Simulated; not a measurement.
Question: The mean radii <r> (bohr) of the occupied orbitals of an atom or ion are listed with their occupations. Calculated with a radial shooting solver on a logarithmic mesh with Libxc functionals: non-relativistic Kohn-Sham, PBE, spin-polarised, spherical densities, point nucleus.

orbital  occ.      <r>
1s down     1  0.01662
1s up       1  0.01662
2s up       1  0.06956
2s down     1  0.06956
2p up       3  0.05866
2p down     3  0.05866
3s up       1   0.1730
3s down     1   0.1730
3p up       3   0.1641
3p down     3   0.1640
3d up       5   0.1422
3d down     5   0.1421
4s up       1   0.3628
4s down     1   0.3630
4p up       3   0.3612
4p down     3   0.3614
4d up       5   0.3545
4d down     5   0.3548
4f up       7   0.3343
4f down     5   0.3347

Name the element and its charge. Open shells, if any, are filled with parallel spins first.

Answer: Z = 91, protactinium, charge +33: Pa33+ in [Kr] 4d10 4f12. The 1s radius gives Z: for a bare nucleus <r> = 1.5/Z, 0.01648 bohr for Z = 91, and screening makes it slightly larger (0.01662 here). The occupations add up to 58, and the charge is Z minus that.

Timing: the calculation behind this took 0.18 s of wall time on one thread (processor not recorded).
